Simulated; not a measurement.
Reaction (silylene formation by 1,1-elimination): `C=C(S)[SiH2]Cl` → `C=CS` + `[SiH]Cl`

Program: an electronic-structure code. Geometries: PBE0-D4/def2-TZVP. ΔE: electronic, gas phase. CCSD(T)/CBS is the MP2 limit (def2-TZVPP, def2-QZVPP) plus CCSD(T) − MP2 in def2-TZVPP, frozen cores. This one scheme is used for every species. DFT in def2-TZVPP. B3LYP here is the variant with VWN-RPA as its local correlation; programs differ in this. Each species was taken in one conformer, which may not be the lowest.

Question: Is it downhill or uphill in electronic energy at CCSD(T)/CBS, and by how much? (Best estimate.)

Answer: the program gave: Uphill: ΔE = +203.3 kJ/mol.

Question: What do these levels give: ωB97M-V, PBE, r2SCAN, PBE0, B3LYP, MP2/CBS(def2)? (An estimate is asked.)

Answer: The calculation gave: ωB97M-V 194.5, PBE 184.5, r2SCAN 212.5, PBE0 198.2, B3LYP 173.0, MP2/CBS(def2) 225.7 kJ/mol.

Largest T1 diagnostic among the species: 0.013.

From PBE to PBE0 (25 % exact exchange), in def2-TZVPP and without D4, ΔE moves by +13.7 kJ/mol. In def2-TZVPP, CCSD(T) changes the Hartree–Fock value by +16.8 kJ/mol (the triples alone add +4.6 kJ/mol) and MP2 changes it by +39.2 kJ/mol.

Wall times of runs on species here (3 to 10 atoms): PBE0-D4/def2-TZVPP single point (3 runs), 0.75 to 3.8 s each; CCSD(T)/def2-QZVPP single point (2 runs), 16 s to 5.6 min each. They ran on 2 to 4 threads of Arm Neoverse V1 or Intel Xeon Platinum 8488C (where recorded). Some hosts were shared, and the program was a development build.
